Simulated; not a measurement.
Values are calculated unless marked as measured or tabulated.
Ionisation ladder of barium, from Ba44+ to Ba55+. Each ion is in the ground configuration listed by NIST, and IE = E(next ion) - E(this ion), with E = 0 for the bare nucleus. Code: a radial shooting solver on a logarithmic mesh with Libxc functionals. Model: scalar-relativistic Kohn-Sham, exchange-only LDA, spin-polarised, spherical densities, point nucleus; open shells are filled with parallel spins first (spin-orbit coupling, left out, can overturn this in heavy ions).

species  configuration  E (hartree)  IE, Delta-SCF (eV)  <r> HOMO (bohr)  IE, NIST (eV)    kind  error (eV)
Ba44+         [Ne] 3s2   -6275.9571              3551.8            0.259           3546  theory        +5.8
Ba45+         [Ne] 3s1   -6145.4300              3646.1            0.258           3640  theory        +6.1
Ba46+             [Ne]   -6011.4372              8450.0           0.0940           8326  theory      +124.0
Ba47+     [He] 2s2 2p5   -5700.9047              8686.5           0.0933           8565  theory      +121.5
Ba48+     [He] 2s2 2p4   -5381.6831              8918.7           0.0927           8831  theory       +87.7
Ba49+     [He] 2s2 2p3   -5053.9264              9237.5           0.0917           9077  theory      +160.5
Ba50+     [He] 2s2 2p2   -4714.4564              9483.2           0.0910           9739  theory      -255.8
Ba51+     [He] 2s2 2p1   -4365.9543              9724.6           0.0904          10023  theory      -298.4
Ba52+         [He] 2s2   -4008.5804             10382.9            0.104          10376  theory        +6.9
Ba53+         [He] 2s1   -3627.0154             10621.3            0.103        10616.4  theory        +4.9
Ba54+             [He]   -3236.6908               43531           0.0254        43485.4  theory       +45.3
Ba55+              1s1   -1636.9665               44544           0.0253        44561.6  theory       -17.5

Reference values: NIST Atomic Spectra Database (exp. = measured, semi-emp. = semi-empirical, theory = theoretical value adopted there). The ionisation energy per charge of the ion left behind rises most, in proportion, at Ba54+ ([He]), from 196.69 to 791.47 eV. Open shells are spherical and high-spin; term and fine-structure splittings are not resolved. Spin-orbit splitting is averaged out at the scalar-relativistic level. Nuclear size, the Breit interaction and QED, all absent here, shift the 1s and 2s values of heavy ions.

Run times: 12 timed runs behind this took 0.04 to 0.13 s of wall time each (median 0.095 s), on one thread (processor not recorded).
